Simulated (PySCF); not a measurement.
# Dipole moment and polarisability of `O[B](O)[GeH]1[CH2]CCC[CH2]1`

C5H13BGeO2.
Cartesian coordinates in Å at the PBE0-D3(BJ)/def2-SVP level; atoms count from 1:
```
atom  x, y, z in Å
O1     1.7385   -0.0101   -1.9679
B2     2.2933   -0.0892   -0.7220
O3     3.6294   -0.2344   -0.5068
Ge4    0.9887    0.0178    0.8900
C5    -0.2192    1.5645    0.6952
C6    -1.2306    1.3077   -0.4233
C7    -2.0745    0.0464   -0.2324
C8    -1.2990   -1.2705   -0.2995
C9    -0.3012   -1.4731    0.8422
H10    2.3629   -0.0632   -2.7023
H11    4.1706   -0.2745   -1.3050
H12    1.7285    0.0635    2.2471
H13    0.3537    2.4858    0.5050
H14   -0.7416    1.7090    1.6568
H15   -0.6987    1.2330   -1.3888
H16   -1.9075    2.1756   -0.5158
H17   -2.6039    0.1063    0.7374
H18   -2.8613    0.0298   -1.0047
H19   -0.7661   -1.3164   -1.2669
H20   -2.0204   -2.1065   -0.3117
H21   -0.8290   -1.4951    1.8118
H22    0.2204   -2.4380    0.7441
```

Level: PBE0/def2-SVPD (PySCF), static field, nuclei fixed, core orbitals frozen in the response. The polarisability tensor in these axes (au):

```
x   124.01  -1.04  -1.53
y    -1.04 102.27  -0.21
z    -1.53  -0.21 106.42
```

Q: Diagonalise the tensor; give its mean and Δα, where Δα² is half the sum of the squared differences of the eigenvalues.

A: Principal values 102.20, 106.31 and 124.19 au; mean 110.90 au = 16.43 Å³ = 18.29 × 10⁻⁴⁰ C²·m²/J; Δα = 20.25 au (18 % of the mean).

Q: What is the dipole moment, and where does it point?

A: (1.36, -0.15, -2.60) D, 2.94 D in size, pointing from the negative to the positive side. Measured along this direction, the outermost atoms are H21, H14 and H17 at the negative end and H10 at the positive end.

Q: Find the Langevin capture rate constant for NO+ (29.998 u) meeting this molecule (190.022 u), k = 2.342 × 10⁻⁹ cm³/s × √(α in Å³ / reduced mass in u).

A: The reduced mass is 25.91 u, so k = 1.87 × 10⁻⁹ cm³/s. The formula leaves out the permanent dipole, which adds to the capture rate.

Q: Rayleigh depolarisation ratio (linearly polarised light, static tensor)?

A: ρ = 3Δα²/(45ᾱ² + 4Δα²) = 1230.0/(553454 + 1640.0) = 0.00222.

Q: How large is μ²/3kT at 273 K beside α?

A: In Gaussian units μ²/3kT = 76.34 Å³ against 16.43 Å³, a ratio of 4.65; the Debye molar polarisation (4π/3)N_A(α + μ²/3kT) is 234.0 cm³/mol, leaving out the vibrational part.

The structure is a single PBE0-D3(BJ)/def2-SVP conformer in the gas phase; no vibrational or solvent corrections. The calculation is non-relativistic, for germanium too.

These values come from a run that also computed excited states and ΔSCF ions. On Arm Neoverse V1, one thread, on a shared host, this took 7.8 min of wall time and 1.4 GiB of memory at its peak.
